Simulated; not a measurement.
**Molecular dynamics of C2H7BFN**

input.yaml

```yaml
crystal:
  periodic: [false, false, false]
  atoms:
    - { symbol: B, position_ang: [-0.312, -0.7646, -1.0443] }
    - { symbol: F, position_ang: [1.1937, -1.4435, -1.3748] }
    - { symbol: "N", position_ang: [-0.4123, -0.0141, 0.0973] }
    - { symbol: C, position_ang: [-0.6383, 0.0254, 1.5095] }
    - { symbol: C, position_ang: [0.5739, 0.8059, -0.5926] }
    - { symbol: H, position_ang: [1.1101, -0.2326, -1.3498] }
    - { symbol: H, position_ang: [-1.0274, -1.2056, -1.8437] }
    - { symbol: H, position_ang: [-1.3397, -0.7593, 1.7825] }
    - { symbol: H, position_ang: [-1.0635, 0.9906, 1.7933] }
    - { symbol: H, position_ang: [0.2943, -0.1248, 2.0685] }
    - { symbol: H, position_ang: [0.1704, 1.6947, -1.0661] }
    - { symbol: H, position_ang: [1.4508, 1.0279, 0.0204] }
magnetization:
  spin_polarized: true
basis:
  gaussian: { orbitals: "6-31G" }
hamiltonian:
  xc: lda
md:
  timestep: 0.5
  n_steps: 150
  ensemble: nve
  temperature: 600.0
  initial_velocities: maxwell_boltzmann
  seed: 344888
```

Launched with:

```bash
$ dft run input.yaml --threads 1 --pin off --max-ram 2048MiB --backend cpu --events-out ev --progress --plain --runs-dir out
```

It starts from a rough guess of a transition structure, not a stationary point.

Output, in part (one step line in 3, the closing report, with atoms numbered from 0):

```
md step     0: t =     0.00 fs  T =   600.0 K  F+E_penalty+E_count = -7009.96796067 eV  E_kin = 0.775560 eV  conserved = -7009.19240067 eV  (27 SCF iters)
md step     3: t =     1.50 fs  T =   461.0 K  F+E_penalty+E_count = -7009.78563156 eV  E_kin = 0.595849 eV  conserved = -7009.18978283 eV  (26 SCF iters)
md step     6: t =     3.00 fs  T =   480.9 K  F+E_penalty+E_count = -7009.81183874 eV  E_kin = 0.621613 eV  conserved = -7009.19022614 eV  (26 SCF iters)
md step     9: t =     4.50 fs  T =   648.1 K  F+E_penalty+E_count = -7010.02894560 eV  E_kin = 0.837689 eV  conserved = -7009.19125624 eV  (26 SCF iters)
md step    12: t =     6.00 fs  T =   846.9 K  F+E_penalty+E_count = -7010.28741116 eV  E_kin = 1.094744 eV  conserved = -7009.19266679 eV  (26 SCF iters)
md step    15: t =     7.50 fs  T =   946.7 K  F+E_penalty+E_count = -7010.41784361 eV  E_kin = 1.223732 eV  conserved = -7009.19411163 eV  (26 SCF iters)
md step    18: t =     9.00 fs  T =   971.1 K  F+E_penalty+E_count = -7010.44372020 eV  E_kin = 1.255235 eV  conserved = -7009.18848545 eV  (26 SCF iters)
md step    21: t =    10.50 fs  T =  1260.3 K  F+E_penalty+E_count = -7010.82389128 eV  E_kin = 1.629014 eV  conserved = -7009.19487708 eV  (27 SCF iters)
md step    24: t =    12.00 fs  T =  1392.5 K  F+E_penalty+E_count = -7010.99339343 eV  E_kin = 1.799909 eV  conserved = -7009.19348489 eV  (27 SCF iters)
md step    27: t =    13.50 fs  T =  1387.2 K  F+E_penalty+E_count = -7010.98429550 eV  E_kin = 1.793048 eV  conserved = -7009.19124793 eV  (27 SCF iters)
md step    30: t =    15.00 fs  T =  1450.6 K  F+E_penalty+E_count = -7011.06714885 eV  E_kin = 1.875024 eV  conserved = -7009.19212513 eV  (27 SCF iters)
md step    33: t =    16.50 fs  T =  1536.8 K  F+E_penalty+E_count = -7011.17893395 eV  E_kin = 1.986481 eV  conserved = -7009.19245335 eV  (25 SCF iters)
md step    36: t =    18.00 fs  T =  1579.4 K  F+E_penalty+E_count = -7011.23653184 eV  E_kin = 2.041531 eV  conserved = -7009.19500110 eV  (25 SCF iters)
md step    39: t =    19.50 fs  T =  1435.5 K  F+E_penalty+E_count = -7011.04671371 eV  E_kin = 1.855550 eV  conserved = -7009.19116408 eV  (26 SCF iters)
md step    42: t =    21.00 fs  T =  1478.9 K  F+E_penalty+E_count = -7011.10371899 eV  E_kin = 1.911690 eV  conserved = -7009.19202928 eV  (28 SCF iters)
md step    45: t =    22.50 fs  T =  1631.7 K  F+E_penalty+E_count = -7011.30482520 eV  E_kin = 2.109097 eV  conserved = -7009.19572851 eV  (25 SCF iters)
md step    48: t =    24.00 fs  T =  1564.7 K  F+E_penalty+E_count = -7011.21348299 eV  E_kin = 2.022517 eV  conserved = -7009.19096571 eV  (26 SCF iters)
md step    51: t =    25.50 fs  T =  1593.5 K  F+E_penalty+E_count = -7011.25198611 eV  E_kin = 2.059805 eV  conserved = -7009.19218111 eV  (28 SCF iters)
md step    54: t =    27.00 fs  T =  1670.8 K  F+E_penalty+E_count = -7011.35176319 eV  E_kin = 2.159653 eV  conserved = -7009.19210976 eV  (26 SCF iters)
md step    57: t =    28.50 fs  T =  1756.5 K  F+E_penalty+E_count = -7011.46379196 eV  E_kin = 2.270470 eV  conserved = -7009.19332198 eV  (27 SCF iters)
md step    60: t =    30.00 fs  T =  1761.8 K  F+E_penalty+E_count = -7011.47031456 eV  E_kin = 2.277351 eV  conserved = -7009.19296366 eV  (27 SCF iters)
md step    63: t =    31.50 fs  T =  1787.6 K  F+E_penalty+E_count = -7011.50192353 eV  E_kin = 2.310649 eV  conserved = -7009.19127481 eV  (29 SCF iters)
md step    66: t =    33.00 fs  T =  1899.5 K  F+E_penalty+E_count = -7011.65152597 eV  E_kin = 2.455347 eV  conserved = -7009.19617931 eV  (27 SCF iters)
md step    69: t =    34.50 fs  T =  1777.0 K  F+E_penalty+E_count = -7011.48853204 eV  E_kin = 2.296921 eV  conserved = -7009.19161059 eV  (27 SCF iters)
md step    72: t =    36.00 fs  T =  1718.2 K  F+E_penalty+E_count = -7011.41253525 eV  E_kin = 2.220943 eV  conserved = -7009.19159214 eV  (27 SCF iters)
md step    75: t =    37.50 fs  T =  1779.6 K  F+E_penalty+E_count = -7011.49261749 eV  E_kin = 2.300260 eV  conserved = -7009.19235768 eV  (26 SCF iters)
md step    78: t =    39.00 fs  T =  1880.1 K  F+E_penalty+E_count = -7011.62238086 eV  E_kin = 2.430192 eV  conserved = -7009.19218911 eV  (27 SCF iters)
md step    81: t =    40.50 fs  T =  1989.2 K  F+E_penalty+E_count = -7011.76638839 eV  E_kin = 2.571285 eV  conserved = -7009.19510388 eV  (26 SCF iters)
md step    84: t =    42.00 fs  T =  1968.7 K  F+E_penalty+E_count = -7011.73516339 eV  E_kin = 2.544794 eV  conserved = -7009.19036912 eV  (25 SCF iters)
md step    87: t =    43.50 fs  T =  2174.0 K  F+E_penalty+E_count = -7012.00580453 eV  E_kin = 2.810060 eV  conserved = -7009.19574420 eV  (26 SCF iters)
md step    90: t =    45.00 fs  T =  2216.5 K  F+E_penalty+E_count = -7012.06180421 eV  E_kin = 2.865065 eV  conserved = -7009.19673892 eV  (26 SCF iters)
md step    93: t =    46.50 fs  T =  1953.6 K  F+E_penalty+E_count = -7011.71493497 eV  E_kin = 2.525186 eV  conserved = -7009.18974861 eV  (25 SCF iters)
md step    96: t =    48.00 fs  T =  1928.0 K  F+E_penalty+E_count = -7011.68462665 eV  E_kin = 2.492160 eV  conserved = -7009.19246643 eV  (26 SCF iters)
md step    99: t =    49.50 fs  T =  1981.4 K  F+E_penalty+E_count = -7011.75440773 eV  E_kin = 2.561155 eV  conserved = -7009.19325307 eV  (25 SCF iters)
md step   102: t =    51.00 fs  T =  1979.9 K  F+E_penalty+E_count = -7011.75274688 eV  E_kin = 2.559243 eV  conserved = -7009.19350364 eV  (25 SCF iters)
md step   105: t =    52.50 fs  T =  1937.9 K  F+E_penalty+E_count = -7011.69606085 eV  E_kin = 2.504922 eV  conserved = -7009.19113894 eV  (25 SCF iters)
md step   108: t =    54.00 fs  T =  2110.1 K  F+E_penalty+E_count = -7011.92002104 eV  E_kin = 2.727516 eV  conserved = -7009.19250485 eV  (27 SCF iters)
md step   111: t =    55.50 fs  T =  2324.2 K  F+E_penalty+E_count = -7012.20216458 eV  E_kin = 3.004227 eV  conserved = -7009.19793756 eV  (26 SCF iters)
md step   114: t =    57.00 fs  T =  2130.8 K  F+E_penalty+E_count = -7011.94686349 eV  E_kin = 2.754325 eV  conserved = -7009.19253814 eV  (26 SCF iters)
md step   117: t =    58.50 fs  T =  1910.6 K  F+E_penalty+E_count = -7011.66089837 eV  E_kin = 2.469647 eV  conserved = -7009.19125138 eV  (27 SCF iters)
md step   120: t =    60.00 fs  T =  1811.1 K  F+E_penalty+E_count = -7011.53347818 eV  E_kin = 2.341038 eV  conserved = -7009.19244010 eV  (26 SCF iters)
md step   123: t =    61.50 fs  T =  1732.7 K  F+E_penalty+E_count = -7011.43151961 eV  E_kin = 2.239647 eV  conserved = -7009.19187212 eV  (27 SCF iters)
md step   126: t =    63.00 fs  T =  1680.3 K  F+E_penalty+E_count = -7011.36524228 eV  E_kin = 2.171999 eV  conserved = -7009.19324364 eV  (26 SCF iters)
md step   129: t =    64.50 fs  T =  1612.8 K  F+E_penalty+E_count = -7011.27530089 eV  E_kin = 2.084743 eV  conserved = -7009.19055762 eV  (29 SCF iters)
md step   132: t =    66.00 fs  T =  1715.7 K  F+E_penalty+E_count = -7011.41187622 eV  E_kin = 2.217656 eV  conserved = -7009.19422042 eV  (27 SCF iters)
md step   135: t =    67.50 fs  T =  1722.3 K  F+E_penalty+E_count = -7011.42123790 eV  E_kin = 2.226250 eV  conserved = -7009.19498817 eV  (28 SCF iters)
md step   138: t =    69.00 fs  T =  1528.8 K  F+E_penalty+E_count = -7011.16711481 eV  E_kin = 1.976160 eV  conserved = -7009.19095465 eV  (28 SCF iters)
md step   141: t =    70.50 fs  T =  1479.8 K  F+E_penalty+E_count = -7011.10388809 eV  E_kin = 1.912753 eV  conserved = -7009.19113482 eV  (28 SCF iters)
md step   144: t =    72.00 fs  T =  1581.6 K  F+E_penalty+E_count = -7011.23719555 eV  E_kin = 2.044431 eV  conserved = -7009.19276419 eV  (27 SCF iters)
md step   147: t =    73.50 fs  T =  1661.6 K  F+E_penalty+E_count = -7011.34114793 eV  E_kin = 2.147734 eV  conserved = -7009.19341373 eV  (27 SCF iters)
md step   150: t =    75.00 fs  T =  1680.7 K  F+E_penalty+E_count = -7011.36351533 eV  E_kin = 2.172510 eV  conserved = -7009.19100567 eV  (29 SCF iters)
Total energy: -7011.36353734 eV, -257.6628575244 hartree
Atom 0 at     0.495853    -1.295662    -0.449913 Å, force    -1.695063     1.564657     0.765132 eV/Å
Atom 1 at     0.728244    -1.784906    -1.789668 Å, force     0.112368     1.497985     2.474043 eV/Å
Atom 2 at     0.003127     0.039012     0.072670 Å, force     1.154100     1.898878    -1.821778 eV/Å
Atom 3 at    -1.058021     0.078910     1.136140 Å, force     0.122524    -2.872625    -1.365464 eV/Å
Atom 4 at     0.604125     1.543304    -0.268495 Å, force     0.631513    -3.608858     4.720205 eV/Å
Atom 5 at     0.561562     1.717305    -1.281615 Å, force    -0.248594     0.672847    -2.851964 eV/Å
Atom 6 at     0.470660    -2.015626     0.554255 Å, force     0.034940    -0.621049    -1.041904 eV/Å
Atom 7 at    -1.798352    -0.686202     0.710848 Å, force     0.621444     0.141878     1.242845 eV/Å
Atom 8 at    -1.760456     0.921846     1.177251 Å, force     0.833924     0.938573    -0.063377 eV/Å
Atom 9 at    -0.642855    -0.238074     2.134220 Å, force    -0.551514     0.350514    -0.408475 eV/Å
Atom 10 at     0.019011     2.289903     0.393459 Å, force     0.942680    -1.015063    -1.006710 eV/Å
Atom 11 at     1.723001     1.369349     0.090781 Å, force    -1.958322     1.052265    -0.642554 eV/Å
Dipole moment:    -0.133272     0.530350     0.321018 e Å
```

All steps were run. The conserved energy stayed within 0.54 meV per atom of its start (net change 0.12 meV per atom), so the integration is sound. The kinetic energy rose, since the run started high on the potential surface and went downhill. A run of 0.075 ps of so small a system gives no equilibrium averages. The orbitals were unrestricted but ended closed-shell. Limits of this set-up: no polarisation functions.

The planned step would form F2–H6, B1–C5 and break B1–F2, C5–H6. These pairs go: F2–H6 1.21 → 3.54 Å, B1–C5 1.86 → 2.85 Å, B1–F2 1.68 → 1.45 Å, C5–H6 1.39 → 1.03 Å. In the last frame they stand as before the step (other bonds may differ from the relaxed reactants and products). It ends as one piece, C2H7BFN. Pairs count as bonded within 1.25 times the sum of covalent radii (0.12 Å more for H–H).

Last frame:

```xyz
12
Properties=species:S:1:pos:R:3
B 0.496 -1.296 -0.450
F 0.728 -1.785 -1.790
N 0.003 0.039 0.073
C -1.058 0.079 1.136
C 0.604 1.543 -0.269
H 0.562 1.717 -1.282
H 0.471 -2.016 0.554
H -1.798 -0.686 0.711
H -1.760 0.922 1.177
H -0.643 -0.238 2.134
H 0.019 2.290 0.394
H 1.723 1.369 0.091
```

The run took 9.3 min on 1 thread of Intel(R) Xeon(R) Platinum 8259CL CPU @ 2.50GHz (Skylake/Cascade Lake), with other jobs on the host, peak memory 0.14 GiB.
